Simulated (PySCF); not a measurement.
Species: `[H]/N=C/c1cccc(OC)c1`. The columns A, B, C and D hold Mulliken, IAO, Hirshfeld and ESP-fitted charges (e) of one PBE0/pcSseg-1 density (PySCF), in a shuffled order. Coordinates in Å (GFN2-xTB); the density's dipole moment is (-0.84, 0.18, -0.03) D.

```csv
atom,x,y,z,A,B,C,D
C1,2.833,0.948,-0.253,-0.146,-0.208,-0.031,-0.040
O2,2.384,-0.347,0.068,-0.315,-0.329,-0.109,-0.495
C3,1.044,-0.569,0.132,+0.415,+0.206,+0.077,+0.257
C4,0.656,-1.873,0.457,-0.408,-0.172,-0.061,-0.076
C5,-0.680,-2.202,0.549,+0.032,-0.146,-0.049,-0.061
C6,-1.655,-1.246,0.320,-0.382,-0.171,-0.060,-0.020
C7,-1.281,0.054,-0.005,+0.013,-0.013,-0.014,-0.347
C8,-2.296,1.073,-0.250,+0.325,+0.045,+0.046,+0.187
N9,-1.977,2.257,-0.547,-0.672,-0.448,-0.221,-0.354
C10,0.070,0.390,-0.098,-0.154,-0.206,-0.071,+0.001
H11,3.920,0.892,-0.248,+0.126,+0.165,+0.056,+0.133
H12,2.490,1.256,-1.246,+0.103,+0.138,+0.046,+0.114
H13,2.503,1.682,0.488,+0.102,+0.138,+0.046,+0.114
H14,1.428,-2.606,0.633,+0.190,+0.165,+0.051,+0.097
H15,-0.965,-3.213,0.802,+0.127,+0.156,+0.053,+0.091
H16,-2.701,-1.505,0.392,+0.188,+0.147,+0.046,+0.070
H17,-3.332,0.716,-0.152,+0.024,+0.109,+0.044,+0.071
H18,-2.757,2.893,-0.698,+0.341,+0.254,+0.113,+0.171
H19,0.307,1.410,-0.351,+0.091,+0.170,+0.037,+0.086
```

Problem. Which column most likely holds the ESP-fitted charges?

Solution. A. Σ q r misses the density's dipole by 0.01 D (A), 0.40 D (B), 0.95 D (D), 1.18 D (C). Charges fitted to the outside potential are the only set here that is tied to the molecule's multipoles.

Problem. And the Hirshfeld charges?

Solution. C. The mean sizes are 0.065 e (C), 0.147 e (D), 0.178 e (B), 0.219 e (A), and Hirshfeld charges are commonly the smallest of these schemes.

As computed, A = ESP-fitted, B = IAO, C = Hirshfeld, D = Mulliken. Hydrogens on carbon: ESP-fitted +0.02 to +0.19, IAO +0.11 to +0.17, Hirshfeld +0.04 to +0.06, Mulliken +0.07 to +0.13 e.

The IAO scheme projects the occupied orbitals on a minimal set of polarised atomic orbitals and counts the electrons in each atom's part of it. The Mulliken scheme gives each basis function's population to the atom it is centred on and halves the overlap population of two atoms between them.

One conformer (not necessarily the lowest) at the GFN2-xTB geometry, without solvent, vibrations or thermal averaging.

Conformer computed: `[H]/[N:9]=[CH:8]/[c:7]1[cH:6][cH:5][cH:4][c:3]([O:2][CH3:1])[cH:10]1`: C1–O2–C3–C4 180°, C6–C7–C8–N9 180°.

The PBE0/pcSseg-1 NMR shielding run behind this (19 atoms in its input) took 2 min of wall time on one thread of AMD EPYC, with a peak memory of 0.96 GiB. The host was shared with other jobs.
